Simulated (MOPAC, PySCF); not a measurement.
[Zn(F)(N(CH3)2)], neutral singlet in the gas phase. 

Cartesian coordinates (Å):
```xyz
11

Zn     0.0568    -0.2413     0.1577
F     -0.5955     0.7162     1.4670
N      0.7214    -1.0760    -1.3142
C     -0.1037    -2.0086    -2.0515
C      2.1353    -1.3723    -1.4009
H      0.1754    -2.0095    -3.1347
H     -0.0178    -3.0731    -1.7064
H     -1.1767    -1.7290    -1.9979
H      2.4210    -2.3799    -0.9975
H      2.4757    -1.3560    -2.4663
H      2.7410    -0.6155    -0.8600
```
Charge 0, multiplicity 1.

All levels are single points at this geometry (PBE-D3(BJ)/def2-SVP); Pople sets use spherical d functions. Orbital energies aren't observables, and empty levels follow the basis.

```tsv
level	HOMO (eV)	LUMO (eV)	gap (eV)	dipole (D)	vertical IE, Delta-SCF (eV)
B3LYP-D3(BJ)/def2-TZVP in PySCF	-6.05	-1.34	4.71	2.50	–
PBE-D3(BJ)/def2-TZVP in PySCF	-4.99	-1.92	3.07	2.45	–
TPSSh-D3(BJ)/def2-TZVP in PySCF	-5.53	-1.36	4.17	2.43	–
B3LYP/3-21G in PySCF	-5.36	-0.82	4.54	2.05	–
B3LYP/6-31G* (LANL2DZ on Zn) in PySCF	-5.60	-1.14	4.46	2.08	7.94
B3LYP/LANL2DZ in PySCF	-5.63	-1.34	4.29	2.88	–
SVWN5/6-31G* (LANL2DZ on Zn) in PySCF	-4.63	-1.95	2.68	2.18	8.02
HF/3-21G in PySCF	-8.83	1.95	10.78	2.29	–
HF/6-31G* (LANL2DZ on Zn) in PySCF	-9.08	1.97	11.05	2.23	11.11
HF/STO-3G in PySCF	-4.82	6.23	11.05	0.61	–
AM1 in MOPAC	-9.07	0.43	9.50	2.07	–
PM6 in MOPAC	-8.52	-0.73	7.78	3.79	–
PM7 in MOPAC	-7.91	1.10	9.01	3.09	–
```
